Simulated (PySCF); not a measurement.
F4Ga2H4N2, neutral, multiplicity 1. Atoms are numbered in the order given.

```xyz
12

Ga     0.0000     0.0000     1.4342
Ga     0.0000     0.0000    -1.4342
N      1.3851     0.0000     0.0000
H      1.9904     0.8245     0.0000
H      1.9904    -0.8245     0.0000
F      0.0000    -1.5231     2.3114
F      0.0000     1.5231     2.3114
N     -1.3851     0.0000     0.0000
H     -1.9904     0.8245     0.0000
H     -1.9904    -0.8245     0.0000
F      0.0000    -1.5231    -2.3114
F      0.0000     1.5231    -2.3114
```

Geometry optimised at B3LYP-D3(BJ)/def2-SVP. The isomer is the one that the SMILES or the coordinates give; other isomers of the formula were not compared. Other conformers were not sampled.

Method: PySCF with HF/pcSseg-1.

GIAO shieldings, no solvent; atoms alike by connectivity are averaged. δ = σ(ref) − σ: ¹⁵N against NH3 (σ = 267.3 ppm); ¹H against TMS (σ = 31.99 ppm); ¹⁹F against CFCl3 (σ = 238.5 ppm), references at their B3LYP-D3(BJ)/def2-TZVP geometries, non-relativistic.

```json
[
 {"nucleus": "¹⁵N", "atoms": "N3, N8", "count": "2", "δ (ppm)": "14.6"},
 {"nucleus": "¹H", "atoms": "H4, H5, H9, H10", "count": "4", "δ (ppm)": "1.92"},
 {"nucleus": "¹⁹F", "atoms": "F6, F7, F11, F12", "count": "4", "δ (ppm)": "-194.0"}
]
```
